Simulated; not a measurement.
Values are calculated unless marked as measured or tabulated.
The iodine ion I3+, 50 electrons, occupied as [Kr] 4d10 5s1.75 5p2.25 (fractional occupations, a model configuration). Level of theory: non-relativistic Kohn-Sham, AM05, spin-polarised, spherical densities, point nucleus; open shells are filled with parallel spins first (spin-orbit coupling, left out, can overturn this in heavy ions); relativity is left out, which matters for an element this heavy (a radial shooting solver on a logarithmic mesh with Libxc functionals).

Local quantities along the radius. ELF = 1/(1 + alpha^2) is the electron localisation function; alpha = (tau - tau_W)/tau_unif compares the Pauli kinetic energy density with that of the uniform gas (summed over spins); 4 pi r^2 rho is in e/bohr; s = |grad rho|/(2 (3 pi^2)^(1/3) rho^(4/3)) is the reduced gradient.

r (bohr),ELF,alpha,4 pi r^2 rho,s
0.001444,1.000,0.02120,2.359,0.3821
0.001911,0.999,0.02265,3.931,0.3884
0.002528,0.999,0.02474,6.446,0.3968
0.003372,0.999,0.02791,10.49,0.4085
0.004462,0.999,0.03263,16.36,0.4240
0.005904,0.998,0.04015,24.60,0.4452
0.007874,0.997,0.05332,35.56,0.4751
0.01042,0.994,0.07686,47.70,0.5152
0.01379,0.985,0.1240,58.94,0.5693
0.01824,0.950,0.2289,65.84,0.6374
0.02433,0.807,0.4886,65.75,0.7034
0.03219,0.492,1.017,60.79,0.6886
0.04259,0.316,1.470,59.24,0.4954
0.05635,0.449,1.107,68.71,0.2962
0.07516,0.697,0.6596,83.95,0.3100
0.09945,0.718,0.6265,85.58,0.4361
0.1316,0.461,1.082,70.80,0.4979
0.1741,0.353,1.353,64.10,0.2969
0.2322,0.650,0.7330,73.02,0.2535
0.3072,0.752,0.5742,63.48,0.4763
0.4065,0.367,1.313,34.26,0.7127
0.5422,0.276,1.620,24.24,0.2426
0.7174,0.748,0.5805,28.25,0.2888
0.9492,0.709,0.6404,20.20,0.5985
1.256,0.352,1.357,8.893,0.8751
1.675,0.348,1.368,4.195,0.7715
2.216,0.728,0.6108,2.348,1.019
2.932,0.680,0.6858,0.7804,2.092
3.88,0.193,2.045,0.1108,5.333
5.175,0.005,13.91,0.004968,19.12

On this mesh the ELF has minima near r = 0.043, 0.15, 0.47, 1.5 bohr, which separate the shells, and maxima near 0.086 (0.74), 0.31 (0.75), 0.82 (0.78), 2.6 (0.76).

Timing: the run behind this took 0.2 s on one thread of Intel Xeon Platinum 8488C. The host was shared with other jobs, which can slow a run.
